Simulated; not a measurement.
```xyz
10

C     1.188    1.411   -1.549
Zn    0.945    0.212   -0.038
Te    1.123   -1.302    1.996
Ge   -1.341   -1.410    1.509
F    -1.435   -0.339    0.080
H     1.808    2.267   -1.274
H     1.668    0.889   -2.379
H     0.214    1.774   -1.881
H    -1.891   -2.753    1.005
H    -2.279   -0.750    2.532
```

Charge 0, multiplicity 1. Te: def2 effective core potential.

List the B3LYP/def2-TZVPP orbital energies in eV. (Estimate.)

The program gave: Occupied: -10851.45, -9449.98, -1355.75, -1206.68, -1206.65, -1206.64, -1149.16, -1012.54, -1012.53, -1012.48, -671.24, -276.21, -170.33, -170.15, -131.78, -120.65, -120.55, -120.50, -119.36, -119.25, -119.12, -88.02, -88.00, -87.90, -43.09, -43.05, -42.93, -42.84, -42.83, -34.49, -34.14, -34.10, -34.05, -34.02, -31.41, -18.39, -17.39, -15.16, -14.06, -14.01, -13.97, -13.96, -13.91, -12.12, -11.87, -11.81, -10.57, -10.54, -9.76, -8.73, -8.26, -7.14, -6.29. Lowest empty: -1.31, -0.89, -0.52, -0.31, 0.81, 0.94, 1.39, 1.47.

B3LYP here is the variant with VWN-RPA as its local correlation; programs differ in this.
